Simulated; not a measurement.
Problem. The mean radii <r> (bohr) of the occupied orbitals of an atom or ion are listed with their occupations. All-electron calculation, scalar-relativistic Kohn-Sham, r2SCAN, spin-polarised, spherical densities, finite nucleus; meta-GGA in the generalised Kohn-Sham scheme; Fermi nuclear charge, rms radius of each element as measured or else 0.836 A^(1/3) + 0.57 fm. Program: a radial shooting solver on a logarithmic mesh with Libxc functionals.

orbital  occ.      <r>
1s up       1  0.01529
1s down     1  0.01529
2s up       1  0.06428
2s down     1  0.06428
2p up       3  0.05881
2p down     3  0.05881
3s up       1   0.1656
3s down     1   0.1656
3p up       3   0.1682
3p down     3   0.1682
3d up       5   0.1526
3d down     5   0.1526
4s up       1   0.3616
4s down     1   0.3616
4p up       3   0.3855
4p down     3   0.3851
4d up       5   0.4012
4d down     5   0.4002
4f up       7   0.4040
4f down     7   0.4015
5s up       1   0.7302
5p up       2   0.7904
5d up       1   0.8657

Name the element and its charge. Open shells, if any, are filled with parallel spins first.

Solution. Z = 85, astatine, charge +21: At21+ in [Kr] 4d10 4f14 5s1 5p2 5d1. The 1s radius gives Z: for a bare nucleus <r> = (2 gamma + 1)/(2Z) with gamma = sqrt(1 - (Z/c)^2), 0.01511 bohr for Z = 85, and screening makes it slightly larger (0.01529 here). The occupations add up to 64, and the charge is Z minus that.

Run time: the calculation behind this took 0.22 s of wall time on one thread (processor not recorded).
